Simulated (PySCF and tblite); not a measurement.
Values are calculated unless marked as measured or tabulated.
C4H3F3O2, numbered as in [CH3:1][O:2][C:3](=[O:4])[C:5]([F:6])=[C:7]([F:8])[F:9].

Geometries GFN2-xTB; weights from CAM-B3LYP-D3(BJ)/pcSseg-1 (IEF-PCM, tetrahydrofuran) energies and GFN2-xTB thermal corrections, with symmetry numbers and mirror pairs. Conformers within 2.5 kcal/mol (GFN2-xTB free energy) were kept, 10 at most. GIAO shieldings: CAM-B3LYP/pcSseg-1 (IEF-PCM, tetrahydrofuran). Shifts are against TMS (¹H), TMS (¹³C) at the same level. Codes: tblite and PySCF.

List the conformer-averaged shifts at 298.15 K.

¹H: 4.28 (H1, 3H) ppm. ¹³C: 178.8 (C7), 172.6 (C3), 136.5 (C5), 56.5 (C1) ppm.

How do the conformers differ?

Torsions listed: C1–O2–C3–O4, O2–C3–C5–F6.
```csv
conformer,shape,weight %
1,"0°, 0°",60.0
2,"0°, 180°",40.0
```

```
signal      1      2  average
    H1   4.29   4.26     4.28
    C1   56.5   56.4     56.5
    C3  172.6  172.6    172.6
    C5  136.5  136.3    136.5
    C7  177.7  180.4    178.8
```

The minima are those of GFN2-xTB; planar forms about aryl–S or allylic bonds may be saddles in DFT. Shifts are unscaled: against experiment ¹³C can be off by 15 ppm or more and ¹H by 0.8 ppm.


Conformer gaps in pcSseg-1 on xTB geometries can be 2 kcal/mol off for S=O, P=O and other polar bonds.

The calculation behind this (12 atoms in its input) took 97 s (wall time) on one thread of Arm Neoverse V2. The host was shared with other jobs.
